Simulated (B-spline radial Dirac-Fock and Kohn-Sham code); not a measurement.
Model: ΔSCF Dirac-Fock with Breit, self-energy and vacuum polarisation, finite nucleus, configuration average. Program: a B-spline atomic structure program. Free neutral atoms.

Q: Order these X-ray lines by photon energy, lowest first.
A. Hg Lβ2
B. Bi Lγ5
C. Pu Lβ4
D. U Lβ6
E. Ra Lβ1
F. U Lγ2

A: A (11921.7 eV), B (14765.6 eV), E (15233.5 eV), D (15717.8 eV), C (17555.7 eV), F (20481.6 eV).

Values without a named source are computed, but for edge energies of neutral atoms, which are taken from tables.
